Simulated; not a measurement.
Polarisabilities and homonuclear dispersion coefficients (atomic units). Code: a radial shooting solver on a logarithmic mesh with Libxc functionals. Model: scalar-relativistic Kohn-Sham, exchange-only LDA, spin-polarised, spherical densities, finite nucleus; open shells are filled with parallel spins first; Fermi nuclear charge, rms radius of each element as measured or else 0.836 A^(1/3) + 0.57 fm. Response by self-consistent Sternheimer equations with the Hartree and adiabatic exchange-only LDA kernel, the relativistic mass of each level held fixed and spin-orbit coupling left out. For heavy and open-shell atoms this level of theory can miss by tens of per cent. "Uncoupled" leaves out the induced potential. Quadrupole and octupole values are given only where no p, d or f shell is open.

species,configuration,alpha1 (bohr^3),"alpha1, uncoupled",alpha2 (bohr^5),alpha3 (bohr^7),C6,C8,recommended alpha1
K,[Ar] 4s1,292.5,355.1,7327,274000,3930,575100,289.7 +/- 0.3
Ca+,[Ar] 4s1,72.10,91.77,1253,10750,506.5,35050,-
Sc2+,[Ar] 3d1,5.657,7.250,-,-,16.33,-,-
Ti3+,[Ar] 3d1,2.401,3.414,-,-,6.236,-,-
V4+,[Ar] 3d1,1.468,2.165,-,-,3.200,-,-
Cr5+,[Ar] 3d1,1.013,1.518,-,-,1.854,-,-
Mn6+,[Ar] 3d1,0.7429,1.122,-,-,1.155,-,-
Fe7+,[Ar] 3d1,0.5660,0.8583,-,-,0.7563,-,-
Co8+,[Ar] 3d1,0.4433,0.6736,-,-,0.5144,-,-

Recommended values: Schwerdtfeger and Nagle, table of static dipole polarisabilities (2023 update), measured or computed.

Run times: 9 timed runs behind this took 0.66 to 4.7 s of wall time each (median 0.69 s), on one thread (processor not recorded).
